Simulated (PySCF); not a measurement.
From one molecule to another.

First species: C2H8F2GeSi.
Structure used (PBE0-D3(BJ)/def2-SVP), in Å, numbered top down from 1:
```xyz
14
C2H8F2GeSi angstrom
F      2.7923    1.5731   -0.0884
C      1.6812    0.9341   -0.5378
F      2.0671    0.0277   -1.4813
Si     0.8201   -0.0063    0.9010
C     -0.5372   -1.0897    0.1986
Ge    -1.9529   -0.1553   -0.7852
H      1.0453    1.6845   -1.0454
H      1.8773   -0.8088    1.5835
H      0.2759    1.0116    1.8499
H     -0.0791   -1.8280   -0.4802
H     -1.0106   -1.6531    1.0198
H     -2.5953    0.9181    0.1143
H     -3.0331   -1.1567   -1.2323
H     -1.3582    0.5335   -2.0283
```

Second species: C2H7FSi2.
Numbering: `[F:1][SiH2:2]/[CH:3]=[CH:4]/[SiH3:5]` (hydrogens: H6, H7 on Si2; H8 on C3; H9 on C4; H10, H11, H12 on Si5)

Levels: CAM-B3LYP/def2-SVPD for dipole moment, HOMO energy, LUMO energy, HOMO–LUMO gap, static isotropic polarisability and electronic spatial extent ⟨r²⟩ about the centre of nuclear charge; TDDFT CAM-B3LYP/def2-SVPD for lowest singlet excitation; TDA CAM-B3LYP/def2-SVPD for lowest triplet excitation (Tamm–Dancoff); ΔSCF CAM-B3LYP/def2-SVPD for vertical ionisation energy; PBE0-D3(BJ)/def2-SVP for rotational constant A and rotational constant C. Geometries: PBE0-D3(BJ)/def2-SVP. Each structure is a single optimised conformer of the isolated species, non-relativistic unless stated. Electronic properties by PySCF.

Dipoles, sizes and rotational constants follow the conformer. The torsions of the flexible species, by atom-mapped SMILES:
- `[F:1][CH:2]([F:3])[SiH2:4][CH2:5][GeH3:6]`: F1–C2–Si4–C5 -171°, C2–Si4–C5–Ge6 -60°
- `[F:1][SiH2:2]/[CH:3]=[CH:4]/[SiH3:5]`: F1–Si2–C3–C4 0°

Values for the first species:

```
Dipole moment                                                     : 2.42 D
HOMO energy                                                       : -10.00 eV
LUMO energy                                                       : 0.74 eV
HOMO–LUMO gap                                                     : 10.74 eV
Lowest singlet excitation                                         : 7.82 eV
Lowest triplet excitation (Tamm–Dancoff)                          : 7.36 eV
Static isotropic polarisability                                   : 84.4 au
Vertical ionisation energy                                        : 10.86 eV
Electronic spatial extent ⟨r²⟩ about the centre of nuclear charge : 1515 bohr²
Rotational constant A                                             : 3.459 GHz
Rotational constant C                                             : 0.693 GHz
```

**Question.** Estimate the same properties for the second species, and the change in each.

**Answer.** 
```json
{"property": "dipole moment", "first": "2.42 D", "second": "1.44 D", "second less first": "-0.98 D"}
{"property": "HOMO energy", "first": "-10.00 eV", "second": "-9.49 eV", "second less first": "+0.51 eV"}
{"property": "LUMO energy", "first": "0.74 eV", "second": "-0.01 eV", "second less first": "-0.75 eV"}
{"property": "HOMO–LUMO gap", "first": "10.74 eV", "second": "9.48 eV", "second less first": "-1.26 eV"}
{"property": "lowest singlet excitation", "first": "7.82 eV", "second": "5.93 eV", "second less first": "-1.89 eV"}
{"property": "lowest triplet excitation (Tamm–Dancoff)", "first": "7.36 eV", "second": "4.03 eV", "second less first": "-3.33 eV"}
{"property": "static isotropic polarisability", "first": "84.4 au", "second": "80.5 au", "second less first": "-3.9 au"}
{"property": "vertical ionisation energy", "first": "10.86 eV", "second": "10.24 eV", "second less first": "-0.62 eV"}
{"property": "electronic spatial extent ⟨r²⟩ about the centre of nuclear charge", "first": "1515 bohr²", "second": "1084 bohr²", "second less first": "-431 bohr²"}
{"property": "rotational constant A", "first": "3.459 GHz", "second": "9.240 GHz", "second less first": "+5.781 GHz"}
{"property": "rotational constant C", "first": "0.693 GHz", "second": "1.037 GHz", "second less first": "+0.344 GHz"}
```

On the first: The dipole matches unit charges of opposite sign 0.50 Å apart (1 e·Å = 4.8032 D). The calculation is non-relativistic and has no spin–orbit coupling, an omission that weighs most on germanium.

On the second: The ΔSCF ionisation energy exceeds −ε(HOMO) by 0.75 eV with CAM-B3LYP. The polarisability is 11.93 Å³ as a volume (1 au = 0.148185 Å³), or 1.44 au for each of the 56 electrons.

Wall-clock times with 12 to 14 atoms in the input: PBE0-D3(BJ)/def2-SVP geometry optimisation (2 runs), 46 s to 2.7 min each; TDDFT CAM-B3LYP/def2-SVPD (2 runs), 81 s to 8.7 min each. They ran on one thread of Arm Neoverse N1 or Arm Neoverse V1. This isn't a like-for-like benchmark. The hosts were shared with other jobs, which can slow a run.
